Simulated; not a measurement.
The numbers below are computed, except where a source is named.
Polarisabilities and homonuclear dispersion coefficients (atomic units). Level of theory: scalar-relativistic Kohn-Sham, LDA (Slater exchange, Perdew-Wang correlation), spin-polarised, spherical densities, finite nucleus; open shells are filled with parallel spins first (spin-orbit coupling, left out, can overturn this in heavy ions); Fermi nuclear charge, rms radius of each element as measured or else 0.836 A^(1/3) + 0.57 fm (a radial shooting solver on a logarithmic mesh with Libxc functionals). Response by self-consistent Sternheimer equations with the Hartree and adiabatic LDA kernel, the relativistic mass of each level held fixed and spin-orbit coupling left out. For heavy and open-shell atoms this level of theory can miss by tens of per cent. "Uncoupled" leaves out the induced potential. Quadrupole and octupole values are given only where no p, d or f shell is open.

| species | configuration | alpha1 (bohr^3) | alpha1, uncoupled | C6 |
|---|---|---|---|---|
| Co2+ | [Ar] 3d7 | 3.799 | 4.755 | 10.92 |
| Rf+ | [Rn] 5f14 6d1 7s2 | 43.95 | 79.20 | 459.1 |
| Nd3+ | [Xe] 4f3 | 6.992 | 12.75 | 41.50 |
| Zr2+ | [Kr] 4d2 | 12.73 | 16.97 | 62.65 |
| P+ | [Ne] 3s2 3p2 | 14.35 | 23.23 | 73.68 |

Time and hardware: 5 timed runs behind this took 0.38 to 2.2 s of wall time each (median 0.85 s), on one thread (processor not recorded).
